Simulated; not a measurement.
Reactions of `C=N[SiH](N)Cl`.

Computed with an electronic-structure code on PBE0-D4/def2-TZVP structures; ΔE is electronic, products minus reactants. CCSD(T)/CBS is the MP2 limit (def2-TZVPP, def2-QZVPP) plus CCSD(T) − MP2 in def2-TZVPP, frozen cores. This one scheme is used for every species. DFT in def2-TZVPP. Each species was taken in one conformer, which may not be the lowest. Close contacts that the SMILES don't draw, and that count in the energies: H···Si 1.61 Å in `N[Si@H]1O[Si@@H]1[SiH3]`.

```csv
reaction,CCSD(T)/CBS(def2) (kJ/mol)
`C=N[SiH](N)Cl` + `N[SiH2]C(O)F` → `C=N[SiH2]N` + `N[Si@@H](Cl)[C@H](O)F`,10
`C=N[SiH](N)Cl` + `[SiH3][SiH]1O[SiH2]1` → `C=N[SiH2]Cl` + `N[Si@H]1O[Si@@H]1[SiH3]`,30
`C=N[SiH](N)Cl` + `B[SiH2][SiH3]` → `N[SiH]([SiH3])Cl` + `B[SiH2]N=C`,?
`C=N[SiH](N)Cl` + `N[SiH](O)O` → `N[Si@H](Cl)O[Si@@H](N)O` + `C=N`,-80
```

(1) Fill in the missing values. (Estimate.)

Largest T1 diagnostic: 0.015, for `[SiH3][SiH]1O[SiH2]1`.

## Answers

(1) The program gave: `C=N[SiH](N)Cl` + `B[SiH2][SiH3]` → `N[SiH]([SiH3])Cl` + `B[SiH2]N=C`: +33.1 kJ/mol.

Wall times of runs on species here: PBE0-D4/def2-TZVP vibrational analysis (9 runs), 11 s to 3.4 min each. They ran on 2 to 4 threads of various AMD EPYC, Arm Neoverse and Intel Xeon processors (where recorded). Some shared hosts; development build.
